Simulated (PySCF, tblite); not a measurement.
Isomers of C2H5F3SSi. All values are computed: GFN2-xTB (tblite) harmonic vibrations without scaling, gas phase. Against measured fundamentals such values can be off by several per cent, at times by over 20. Modes of hydrogen on silicon and sulfur can be 10 to 20 % off. One conformer each.

Electronic energies: PBE0/pcSseg-1 single points on the GFN2-xTB geometries (PySCF, gas phase).

```tsv
SMILES	electronic energy, lowest = 0 (kcal/mol)
FC(F)[C@@H](F)[SiH2]S	8.5
FC(F)(F)CS[SiH3]	0.0
FC(F)(F)SC[SiH3]	22.1
```

**Question.** How do GFN2-xTB zero-point energies change the relative energies?

**Answer.** 
| SMILES | ZPE (kcal/mol) | of it from modes above 1550 cm⁻¹ | electronic (kcal/mol) | with ZPE, lowest = 0 (kcal/mol) | lowest mode (cm⁻¹) | rings |
| --- | --- | --- | --- | --- | --- | --- |
| FC(F)(F)CS[SiH3] | 41.7 | 18.6 | 0.0 | 0.0 | 21 | 0 |
| FC(F)[C@@H](F)[SiH2]S | 41.6 | 18.6 | 8.5 | 8.4 | 38 | 0 |
| FC(F)(F)SC[SiH3] | 40.9 | 18.5 | 22.1 | 21.3 | 47 | 0 |

The zero-point energies span 0.8 kcal/mol, from `FC(F)(F)SC[SiH3]` to `FC(F)(F)CS[SiH3]`. The order is unchanged.

**Question.** And how do the electronic energies of GFN2-xTB itself compare?

**Answer.** `FC(F)(F)CS[SiH3]` 0.0; `FC(F)[C@@H](F)[SiH2]S` 7.6; `FC(F)(F)SC[SiH3]` 27.8 kcal/mol, lowest = 0. Against the energies above, taken from the same isomer `FC(F)(F)CS[SiH3]`, the largest difference is 5.7 kcal/mol.

Wall times with 12 atoms in the input: PBE0/pcSseg-1 NMR shielding in PySCF (3 runs), 55 to 57 s each. They ran on one thread of Intel Xeon at 2.5 GHz. The hosts were shared with other jobs.
